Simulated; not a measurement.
Born–Oppenheimer molecular dynamics of CH3AlFO (7 atoms, charge -1, multiplicity 1). It starts from a relaxed structure.

Level of theory: UKS r2SCAN/6-31G.

```json
{"ensemble": "NVT, Nosé–Hoover chain", "time step": "0.5 fs", "steps asked": "144", "set temperature": "1000 K", "thermostat": "time constant 100 fs, chain length 3 (defaults)", "seed": "536374"}
```

Frames 2.5 fs apart, positions in Å, forces in eV/Å.

Velocities at 20 fs (Å/ps):

```
C 7.54 5.11 1.48
Al -5.69 -3.91 -1.12
O 3.10 3.08 -1.04
F 2.13 -0.37 0.25
H -3.59 -23.62 26.57
H -25.67 41.39 -15.81
H 2.44 -15.98 13.62
```

```xyz
7
Properties=species:S:1:pos:R:3:forces:R:3 time_fs=20 energy_less_start_eV=0.284 T=572
C -0.200 0.850 -0.232 1.71 -1.45 -1.99
Al 0.301 -0.963 0.414 1.31 -0.56 -0.04
O 1.718 -1.287 1.341 -0.97 0.04 -0.32
F -0.608 -2.170 -0.481 -0.08 -0.02 0.17
H -0.945 0.870 -1.016 -0.67 0.18 0.11
H -0.399 1.328 0.666 -0.81 1.79 1.59
H 0.748 1.229 -0.691 -0.49 0.02 0.47
7
Properties=species:S:1:pos:R:3:forces:R:3 time_fs=22.5 energy_less_start_eV=0.181 T=732
C -0.178 0.859 -0.231 -0.73 -0.55 1.47
Al 0.288 -0.974 0.412 1.79 -0.06 0.65
O 1.724 -1.279 1.338 -1.21 0.00 -0.50
F -0.603 -2.171 -0.480 -0.28 -0.19 -0.04
H -0.976 0.817 -0.955 -0.42 0.24 -0.50
H -0.479 1.470 0.655 0.26 -0.10 -0.69
H 0.748 1.196 -0.651 0.59 0.66 -0.39
7
Properties=species:S:1:pos:R:3:forces:R:3 time_fs=25 energy_less_start_eV=0.356 T=468
C -0.160 0.866 -0.223 -2.51 0.46 1.94
Al 0.280 -0.984 0.411 2.08 0.39 1.10
O 1.726 -1.272 1.333 -1.26 -0.07 -0.56
F -0.599 -2.173 -0.480 -0.44 -0.33 -0.21
H -1.026 0.778 -0.919 0.75 0.33 -0.23
H -0.546 1.612 0.614 1.07 -1.42 -1.43
H 0.777 1.198 -0.630 0.32 0.65 -0.61
7
Properties=species:S:1:pos:R:3:forces:R:3 time_fs=27.5 energy_less_start_eV=0.369 T=449
C -0.153 0.875 -0.207 -1.34 0.57 0.25
Al 0.276 -0.994 0.412 2.11 0.83 1.22
O 1.722 -1.264 1.326 -1.12 -0.18 -0.47
F -0.596 -2.175 -0.480 -0.54 -0.39 -0.31
H -1.036 0.758 -0.900 1.11 0.28 -0.34
H -0.554 1.677 0.496 0.86 -1.02 -0.22
H 0.819 1.236 -0.642 -1.09 -0.09 -0.14
7
Properties=species:S:1:pos:R:3:forces:R:3 time_fs=30 energy_less_start_eV=0.423 T=369
C -0.152 0.885 -0.190 0.48 -1.22 -1.67
Al 0.276 -1.001 0.416 1.81 1.22 1.03
O 1.714 -1.257 1.317 -0.77 -0.32 -0.23
F -0.595 -2.179 -0.480 -0.54 -0.35 -0.32
H -0.984 0.754 -0.903 0.42 0.03 -0.78
H -0.517 1.691 0.371 -0.35 1.15 1.96
H 0.804 1.270 -0.665 -1.05 -0.51 0.02
7
Properties=species:S:1:pos:R:3:forces:R:3 time_fs=32.5 energy_less_start_eV=0.376 T=443
C -0.150 0.891 -0.179 -0.28 -0.81 -0.96
Al 0.281 -1.006 0.422 1.18 1.40 0.59
O 1.704 -1.251 1.307 -0.21 -0.46 0.12
F -0.595 -2.184 -0.482 -0.46 -0.22 -0.23
H -0.908 0.753 -0.949 -0.37 -0.02 -0.67
H -0.493 1.757 0.347 -0.37 0.33 1.42
H 0.734 1.277 -0.688 0.52 -0.23 -0.28
7
Properties=species:S:1:pos:R:3:forces:R:3 time_fs=35 energy_less_start_eV=0.463 T=313
C -0.149 0.893 -0.174 -1.59 0.75 -0.39
Al 0.288 -1.008 0.429 0.30 1.38 -0.06
O 1.693 -1.247 1.297 0.48 -0.59 0.57
F -0.597 -2.190 -0.485 -0.30 -0.02 -0.07
H -0.850 0.751 -1.031 -0.48 0.18 0.39
H -0.489 1.837 0.403 0.21 -1.81 -0.29
H 0.692 1.271 -0.727 1.37 0.11 -0.15
7
Properties=species:S:1:pos:R:3:forces:R:3 time_fs=37.5 energy_less_start_eV=0.514 T=236
C -0.156 0.898 -0.171 -0.49 0.80 -1.68
Al 0.296 -1.007 0.437 -0.63 1.33 -0.80
O 1.683 -1.246 1.290 1.18 -0.70 1.02
F -0.600 -2.196 -0.488 -0.12 0.18 0.11
H -0.819 0.761 -1.091 -0.39 0.33 1.16
H -0.476 1.821 0.449 0.18 -1.72 -0.69
H 0.721 1.267 -0.769 0.28 -0.22 0.87
7
Properties=species:S:1:pos:R:3:forces:R:3 time_fs=40 energy_less_start_eV=0.441 T=351
C -0.165 0.907 -0.177 1.22 -1.22 -2.92
Al 0.302 -1.003 0.442 -1.35 1.23 -1.42
O 1.678 -1.246 1.287 1.66 -0.76 1.33
F -0.604 -2.201 -0.490 0.04 0.35 0.28
H -0.813 0.789 -1.087 -0.54 0.27 0.86
H -0.456 1.712 0.462 -0.46 0.47 0.61
H 0.769 1.251 -0.764 -0.56 -0.34 1.25
7
Properties=species:S:1:pos:R:3:forces:R:3 time_fs=42.5 energy_less_start_eV=0.324 T=538
C -0.168 0.909 -0.197 1.51 -2.04 -1.54
Al 0.306 -0.996 0.445 -1.65 0.96 -1.71
O 1.679 -1.250 1.288 1.70 -0.71 1.36
F -0.607 -2.205 -0.492 0.16 0.45 0.40
H -0.841 0.832 -1.036 -0.93 0.12 -0.31
H -0.461 1.624 0.510 -0.55 1.17 1.22
H 0.789 1.217 -0.688 -0.24 0.05 0.58
7
Properties=species:S:1:pos:R:3:forces:R:3 time_fs=45 energy_less_start_eV=0.249 T=661
C -0.165 0.903 -0.223 -1.05 -0.67 1.87
Al 0.306 -0.987 0.444 -1.43 0.50 -1.62
O 1.686 -1.256 1.294 1.26 -0.55 1.08
F -0.610 -2.208 -0.493 0.23 0.50 0.49
H -0.920 0.884 -0.998 -0.24 0.15 -0.45
H -0.492 1.592 0.615 0.39 -0.64 -0.83
H 0.799 1.188 -0.580 0.83 0.69 -0.54
7
Properties=species:S:1:pos:R:3:forces:R:3 time_fs=47.5 energy_less_start_eV=0.343 T=524
C -0.166 0.893 -0.242 -1.67 0.00 2.16
Al 0.303 -0.977 0.439 -0.79 0.00 -1.31
O 1.698 -1.265 1.305 0.50 -0.32 0.62
F -0.612 -2.209 -0.491 0.26 0.52 0.54
H -1.009 0.945 -0.983 1.19 0.10 0.16
H -0.505 1.530 0.680 0.63 -0.90 -1.44
H 0.848 1.196 -0.498 -0.12 0.59 -0.73
```

Of the whole run (72 fs, mean temperature of the second half 538 K): The conserved energy stayed within 0.37 meV per atom of its start (net change 0.26 meV per atom), so the integration is sound. The mean temperature of the second half is 46 % below the set value. A run of 0.072 ps of so small a system gives no equilibrium averages. Limits of this set-up: no polarisation functions, an anion without diffuse functions.

Time of the run: 13 min on 1 thread of Arm Neoverse V1, on a shared host, peak memory 0.15 GiB.
